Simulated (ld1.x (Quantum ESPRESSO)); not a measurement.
**Building the ultrasoft potential for H (Z = 1) (LDA (PZ), scalar-relativistic).**

The input file (ld1.x (Quantum ESPRESSO) 7.5):

```
&input
   title='H', zed=1., rel=1, dft='PZ', iswitch=3,
   config='1s1',
   nld=1, rlderiv=1.15, eminld=-2.0, emaxld=5.0, deld=0.02
 /
 &inputp
   pseudotype=3, tm=.true., lloc=-2, rcloc=0.95,
   nlcc=.false.,
   file_pseudopw='H.UPF', file_wfcaegen='ae.wfc', file_wfcncgen='nc.wfc', file_beta='beta', file_chi='chi', file_wfcusgen='us.wfc'
 /
2
1S  1  0   1.00   0.00  0.80  1.05  0.0
1S  1  0   0.00   4.20  0.80  1.05  0.0
 &test
   configts(1)='1s1'
 /
```

Command:

```bash
ld1.x < H.in > H.out
```

The program printed (shortened: banner, matrices, multipoles, cross overlaps and the repeated all-electron block are left out):

```
Program LD1 v.7.5
     --------------------------- All-electron run ----------------------------

     H
     scalar relativistic calculation

     atomic number is  1.00
     dft =PZ   lsd =0 sic =0 latt =0  beta=0.20 tr2=1.0E-14
     Exchange-correlation= PZ
                           (   1   1   0   0   0   0   0)
     mesh = 929 r(mesh) =  99.48432 a.u. xmin = -7.00 dx = 0.01250
     1 Ry =  13.60569312 eV, c = 137.03599908

     n l     nl                  e(Ry)          e(Ha)          e(eV)
     1 0     1S 1( 1.00)        -0.4673        -0.2337        -6.3583

     final scf error:  5.8E-15 reached in  16 iterations

     Etot =      -0.891795 Ry,      -0.445897 Ha,     -12.133489 eV

     Ekin =       0.849687 Ry,       0.424844 Ha,      11.560585 eV
     Encl =      -1.841622 Ry,      -0.920811 Ha,     -25.056546 eV
     Eh   =       0.565570 Ry,       0.282785 Ha,       7.694965 eV
     Exc  =      -0.465430 Ry,      -0.232715 Ha,      -6.332492 eV

     normalization and overlap integrals

     s(1S/1S) =  1.000000  <r> =   1.6733  <r2> =    3.8158  r(max) =   1.0513

     ------------------------ End of All-electron run ------------------------

     --------------------- Generating US pseudopotential ---------------------

      Generating local potential from pseudized AE potential:
      Matching radius rcloc =   0.9500
      Enforcing V''(0)=0 (lloc=-2)

      Local pseudo, rcloc= 0.951 Estimated cut-off energy=    31.84 Ry

      Wfc   1S  rcut= 0.799  Using Troullier-Martins method
      Wfc-us  1S rcutus= 1.051  Estimated cut-off energy=    40.17 Ry

      Wfc   1S  rcut= 0.799  Using Troullier-Martins method
      Wfc-us  1S rcutus= 1.051  Estimated cut-off energy=    66.56 Ry

     ------------------- End of pseudopotential generation -------------------

     Computing logarithmic derivative in   1.15462
     Computing logarithmic derivative in   1.15462
     Computing the partial wave expansion
     R is outside the sphere for l=    0 j= 0.00
     R is outside the sphere for l=    0 j= 0.00

     ---------------------- Testing the pseudopotential ----------------------

     H
     scalar relativistic calculation

     atomic number is  1.00   valence charge is  1.00
     dft =PZ   lsd =0 sic =0 latt =0  beta=0.20 tr2=1.0E-14
     mesh = 929 r(mesh) =  99.48432 xmin = -7.00 dx = 0.01250

     n l     nl             e AE (Ry)        e PS (Ry)    De AE-PS (Ry)
     1 0     1S   1( 1.00)       -0.46733       -0.46733        0.00000

     eps = 6.6E-17  iter =  3

     Etot =      -0.891795 Ry,      -0.445897 Ha,     -12.133489 eV
     Etotps =    -0.891725 Ry,      -0.445863 Ha,     -12.132543 eV

     Ekin =       0.788865 Ry,       0.394432 Ha,      10.733051 eV
     Encl =      -1.571007 Ry,      -0.785503 Ha,     -21.374637 eV
     Ehrt =       0.565429 Ry,       0.282715 Ha,       7.693057 eV
     Ecxc =      -0.465218 Ry,      -0.232609 Ha,      -6.329612 eV
     Epseu=      -0.209795 Ry,      -0.104897 Ha,      -2.854403 eV

     ---------------------- End of pseudopotential test ----------------------
```

Generation and configuration tests took about 0.29 s on one core of a shared server CPU.
